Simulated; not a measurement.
Task: Excited configurations of Np II: one electron is placed in a higher orbital outside [Rn] 5f5. The ground configuration is [Rn] 5f4 6d1 7s1. All-electron calculation, scalar-relativistic Kohn-Sham, r2SCAN, spin-polarised, spherical densities, finite nucleus; open shells are filled with parallel spins first (spin-orbit coupling, left out, can overturn this in heavy ions); meta-GGA in the generalised Kohn-Sham scheme; Fermi nuclear charge, rms radius 5.7436 fm. Program: a radial shooting solver on a logarithmic mesh with Libxc functionals. Excitation = E - E(ground); binding = E(ion) - E, where the ion is the core of charge +2; n* = 2/sqrt(2 binding) in atomic units, and the quantum defect is n - n*.

outer orbital  excitation (eV)  binding (eV)     n*  quantum defect  eigenvalue (eV)  <r> (bohr)
6d                      -0.003         9.691  2.370           3.630           -6.456       3.109
6f                       6.267         3.421  3.989           2.011           -2.437       8.937
7s                      -1.927        11.615  2.165           4.835           -9.303       3.806
7d                       5.206         4.481  3.485           3.515           -3.387       7.973
7f                       7.413         2.275  4.891           2.109           -1.734       15.39

Estimate the row for 7p.

Result: excitation (eV) 1.933; binding (eV) 7.754; n* 2.649; quantum defect 4.351; eigenvalue (eV) -6.052; <r> (bohr) 5.095. The Delta-SCF ionisation energy is 9.688 eV (NIST Atomic Spectra Database: 11.5 eV, semi-empirical). Self-interaction in the functional shifts the binding energies and quantum defects, so they are the method's values and not measured ones. Open shells are spherical and high-spin; term and fine-structure splittings are not resolved. Spin-orbit splitting is averaged out at the scalar-relativistic level. A negative excitation energy means that this level of theory puts the configuration below the NIST ground configuration.

Time and hardware: 8 timed runs behind this took 0.31 to 0.62 s of wall time each (median 0.34 s), on one thread (processor not recorded).
